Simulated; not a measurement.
Values are calculated unless marked as measured or tabulated.
Coulomb parameter of the 5f shell of the fermium ion Fm+ in the model configuration [Rn] 5f12 7s1, as a second difference U = [E(n + 0.5) + E(n - 0.5) - 2 E(n)] / (0.5)^2 with all orbitals relaxed. "Bare": the charge of the atom changes with n. "Screened": the 7s shell takes up the change at fixed total charge, which measures U(5f,5f) + U(7s,7s) - 2 U(5f,7s). Code: a radial shooting solver on a logarithmic mesh with Libxc functionals. Model: scalar-relativistic Kohn-Sham, PBE, spin-unpolarised, spherical densities, point nucleus.

| case | configuration | E - E(n) (eV) |
|---|---|---|
| start | [Rn] 5f12 7s1 | 0.000 |
| bare +0.5 | [Rn] 5f12.5 7s1 | -4.351 |
| bare -0.5 | [Rn] 5f11.5 7s1 | 7.599 |
| screened +0.5 | [Rn] 5f12.5 7s0.5 | -0.642 |
| screened -0.5 | [Rn] 5f11.5 7s1.5 | 1.671 |

U(bare) = 12.994 eV, U(screened by 7s) = 4.115 eV, against the Slater integral F0(5f,5f) = 22.402 eV with frozen orbitals.

Run times: 5 timed runs behind this took 0.2 to 0.22 s of wall time each (median 0.21 s), on one thread (processor not recorded).
